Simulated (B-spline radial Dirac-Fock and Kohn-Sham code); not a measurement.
## Photoabsorption cross section of Rn⁴⁺ by shell

System: the Rn⁴⁺ ion in the configuration [Xe] 4f14 5d10 6s2 6p2.

Input file task.json (cfg lists n, l and occupation; rrms is the nuclear radius in fm):

```json
{"items": [{
  "Z": 86,
  "q": 4,
  "cfg": [[1, 0, 2], [2, 0, 2], [2, 1, 6], [3, 0, 2], [3, 1, 6], [3, 2, 10], [4, 0, 2], [4, 1, 6], [4, 2, 10], [4, 3, 14], [5, 0, 2], [5, 1, 6], [5, 2, 10], [6, 0, 2], [6, 1, 2]],
  "A": 222,
  "rrms": 5.6915,
  "do": ["binding", "quiet", "photo", "scan"],
  "hv": [37.0, 115.0, 155.0, 168.0, 176.0, 205.0, 296.0, 307.0, 770.0, 779.0, 944.0, 1700.0, 1750.0, 1770.0, 2840.0, 6400.0, 9240.0, 10100.0, 14800.0, 57600.0, 116000.0, 132000.0, 151000.0]
}]}
```

Command: `python xray_run.py task.json out`

Calculated with a B-spline atomic structure program, using the independent-particle Dirac-Slater model, thresholds from Dirac-Fock.

Computed thresholds (eV): K 98445.3, L1 18108.2, L2 17383.3, L3 14664.4, M1 4536.1, M2 4210.7, M3 3589.7, M4 3067.6, M5 2939.6, N1 1151.3, N2 1007.6, N3 850.2, N4 617.8, N5 588.5, N6 282.7, N7 275.9, O1 268.0, O2 213.9, O3 181.2, O4 100.5, O5 96.08, P1 66.24, P2 53.03, P3 47.72.

```tsv
photon energy (eV)	total (b)	K (%)	L (%)	M (%)	N (%)	O (%)	P (%)
115	3.744e+06	–	–	–	–	96.6	3.4
155	934500	–	–	–	–	91.5	8.5
168	647300	–	–	–	–	89.1	10.9
176	530400	–	–	–	–	87.5	12.5
205	599800	–	–	–	–	91.0	9.0
296	1.498e+06	–	–	–	66.3	31.5	2.2
307	1.915e+06	–	–	–	74.2	24.1	1.6
770	3.078e+06	–	–	–	92.1	7.6	0.3
779	3.022e+06	–	–	–	92.1	7.6	0.3
944	2.346e+06	–	–	–	91.9	7.8	0.3
1700	777800	–	–	–	89.8	9.8	0.4
1750	732100	–	–	–	89.7	9.9	0.4
1770	714800	–	–	–	89.6	10.0	0.4
2840	253100	–	–	–	87.6	11.9	0.5
6400	163200	–	–	77.4	19.1	3.3	0.2
9240	64540	–	–	77.1	19.2	3.5	0.2
10100	51430	–	–	77.0	19.2	3.6	0.2
14800	46830	–	59.2	31.3	7.9	1.5	0.1
57600	2095	–	75.9	18.3	4.7	1.0	0.1
116000	1432	78.4	16.5	3.9	1.0	0.2	0.0
132000	1025	78.8	16.1	3.8	1.0	0.2	0.0
151000	722.2	79.1	15.9	3.8	1.0	0.2	0.0
```

Problem. With what power of the photon energy does the total fall between 132000 and 151000 eV?

Solution. As E^-2.60. The non-relativistic Born limit for an s electron far above threshold is E^-3.5; near threshold and at relativistic energies the fall is slower.

Run: 5.2 s of CPU time on 1 thread of Intel(R) Xeon(R) 6975P-C (shared host), peak memory 0.46 GiB.
